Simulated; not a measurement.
Reactions of `C[Si](O)(F)S`.

Gas-phase electronic energies from the program, PBE0-D4/def2-TZVP geometries. CCSD(T)/CBS adds triple-zeta CCSD(T) − MP2 to the extrapolated MP2 energy (def2 sets, frozen cores). This one scheme is used for every species, atoms too. For atomizations the MP2-based limit and the directly extrapolated one differ by several kJ/mol either way, and by 10 to 25 for some Ge, Se and Sn compounds, so smaller differences from it don't rank the levels. No spin–orbit coupling; open shells (•) take unrestricted orbitals. Spin–orbit coupling would lower the free atoms: a little for C, F, O, S, Si. For Br, Ga, Ge outer-core shells are correlated without core-valence functions, so the limit isn't a true one: a few kJ/mol of doubt a bond, and 10 to 20 or more in all where bonds break to atoms. Scalar relativity is left out up to krypton. One conformer a species, not always the lowest.

**Question.** Order these by ΔE at CCSD(T)/CBS, lowest first. (Best estimate.)
A. `C[Si](O)(F)S` + `[Cl][AlH][GeH3]` → `C[SiH](O)S` + `[F][Al]([Cl])[GeH3]`
B. `C[Si](O)(F)S` + `[NH2][Ga]([Br])[Br]` → `C[Si](F)(S)Br` + `[NH2][Ga]([OH])[Br]`
C. `C[Si](O)(F)S` + `[CH3][Zn][NH2]` → `C[Si](C)(F)S` + `[NH2][Zn][OH]`
D. `C[Si](O)(F)S` + SiH₄ → `C[Si](F)([SiH3])S` + H₂O
E. `C[Si](O)(F)S` + H₂S → `O[Si](F)(S)S` + CH₄
F. `C[Si](O)(F)S` → `O[Si]F` + CH₃SH
G. `C[Si](O)(F)S` → C• + F• + 5 H• + O• + S• + Si•
H. `C[Si](O)(F)S` + `BO[SiH](N)[SiH3]` → `BO[Si](C)(F)S` + `N[SiH](O)[SiH3]`

**Answer.** E (-59.6 kJ/mol), A (-39.8 kJ/mol), H (+5.2 kJ/mol), C (+53.9 kJ/mol), B (+85.6 kJ/mol), D (+113.4 kJ/mol), F (+267.6 kJ/mol), G (+3853.0 kJ/mol).

Largest T1 diagnostic: 0.017, for `[NH2][Zn][OH]`.

Wall times of runs on species here (3 to 13 atoms): PBE0-D4/def2-TZVP relaxation (21 runs), 0.6 to 48 s each on 2 to 4 threads, plus one NVIDIA H100 GPU for 2 of the runs; PBE0-D4/def2-TZVP vibrational analysis (18 runs), 0.8 s to 3 min each on 2 to 4 threads, plus one NVIDIA H100 GPU for one of the runs. They ran on various AMD EPYC, Arm Neoverse and Intel Xeon processors (where recorded). Some hosts and some GPUs were shared with other jobs. The program was a development build.
